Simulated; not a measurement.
Species: Te III. Configuration: [Kr] 4d9 5s2 5p2 6s1 (not the ground configuration).

All-electron calculation, Dirac Kohn-Sham, BLYP, spin-unpolarised, spherical densities, finite nucleus; open shells are shared between the two j in proportion to 2j + 1; Fermi nuclear charge, rms radius 4.7423 fm. Program: a radial shooting solver on a logarithmic mesh with Libxc functionals.

Energy parts (Ry):
part                        energy
total                 -13588.46019
kinetic                14371.13546
electron-nucleus      -32893.81194
Hartree                 5285.16213
exchange-correlation    -350.94585

Orbitals (lengths in bohr, moments of r in powers of bohr; r(max) is where P^2 peaks):
| orbital | occ. | eigenvalue (Ry) | r(max) | small-component weight |
|---|---|---|---|---|
| 1s1/2 | 2 | -2325.723 | 0.01793 | 3.66e-02 |
| 2s1/2 | 2 | -358.6697 | 0.1015 | 7.80e-03 |
| 2p1/2 | 2 | -336.2457 | 0.07793 | 7.83e-03 |
| 2p3/2 | 4 | -316.0620 | 0.08264 | 7.45e-03 |
| 3s1/2 | 2 | -73.32716 | 0.2928 | 2.29e-03 |
| 3p1/2 | 2 | -64.10515 | 0.2792 | 2.24e-03 |
| 3p3/2 | 4 | -60.34222 | 0.2897 | 2.13e-03 |
| 3d3/2 | 4 | -44.06606 | 0.2359 | 2.02e-03 |
| 3d5/2 | 6 | -43.27872 | 0.2390 | 1.98e-03 |
| 4s1/2 | 2 | -14.40293 | 0.6996 | 6.52e-04 |
| 4p1/2 | 2 | -11.21493 | 0.7191 | 5.92e-04 |
| 4p3/2 | 4 | -10.48548 | 0.7430 | 5.60e-04 |
| 4d3/2 | 3.6 | -5.36644 | 0.7980 | 4.24e-04 |
| 4d5/2 | 5.4 | -5.25265 | 0.8064 | 4.16e-04 |
| 5s1/2 | 2 | -2.84260 | 1.692 | 1.31e-04 |
| 5p1/2 | 0.666667 | -2.06115 | 1.889 | 1.02e-04 |
| 5p3/2 | 1.33333 | -1.96455 | 1.955 | 9.59e-05 |
| 6s1/2 | 1 | -0.92205 | 3.987 | 3.27e-05 |

The highest occupied level is 6s1/2 at -12.545 eV. Summed over all electrons, <r^2> = 56.22 bohr^2, which gives a Langevin (diamagnetic) susceptibility term of -44.5 x 10^-6 cm^3/mol.

The run behind this took 0.14 s of wall time on one thread (processor not recorded).
